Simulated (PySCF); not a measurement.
# Substituent effects on chemical shifts

Parent skeleton `[CH:1]1=[CH:2][c:3]2[cH:4][cH:5][cH:6][cH:7][c:8]2[SiH2:9]1`; one hydrogen on atom 4 is replaced by X. Hydrogens on one atom are averaged.

All values are calculated (PySCF 2.14.0 with density-fitted response routines): σ from GIAO-PBE0/pcSseg-1, coordinates at the GFN2-xTB level. One computed conformer, non-relativistic, averaged over atoms made equivalent by symmetry, fast rotation or ring inversion, isolated molecule.

Shifts are taken against calculated references (same method and geometry level): ¹³C (σref 186.93) and ²⁹Si (σref 349.16) against TMS.

Parent (X = H): C1 133.5, C2 160.5, C3 155.7, C4 130.1, C5 135.7, C6 132.4, C7 140.1, C8 139.7, Si9 -43.9 ppm. Effects are Δδ = δ(X) − δ(H), positive for deshielding.

Task: Give Δδ (ppm) for X = SH, Cl, NH2, CHO, F, ethynyl.

Result: 
```csv
X,SMILES,C1,C2,C3,C4,C5,C6,C7,C8,Si9
SH,Sc1cccc2c1C=C[SiH2]2,-1.0,-3.3,-6.4,+8.2,-0.7,+0.8,-4.5,+1.8,+0.8
Cl,Clc1cccc2c1C=C[SiH2]2,+1.0,-2.5,-3.4,+11.6,+1.2,+1.2,-2.5,+2.8,+3.8
NH2,Nc1cccc2c1C=C[SiH2]2,-5.3,-7.8,-19.6,+17.1,-15.0,+1.8,-10.8,+1.7,-0.4
CHO,O=Cc1cccc2c1C=C[SiH2]2,+6.2,-7.3,+1.4,+2.9,+0.3,+0.3,+5.6,+1.2,-2.3
F,Fc1cccc2c1C=C[SiH2]2,-0.9,-6.4,-13.5,+38.2,-12.3,+1.9,-5.0,+3.6,+1.5
ethynyl,C#Cc1cccc2c1C=C[SiH2]2,+1.5,-0.8,+2.8,-8.3,+5.8,-0.4,-0.2,+0.1,+1.8
```

Task: Which position responds most, and to which substituents?

Result: C4: from -8.3 ppm with ethynyl to +38.2 ppm with F.

Time and hardware: 7 timed runs behind this (PBE0/pcSseg-1 NMR shielding; inputs of 17 to 19 atoms) took 31 to 71 s of wall time each (median 50 s), on one thread of Arm Neoverse V1 (where recorded). Some hosts were shared with other jobs.
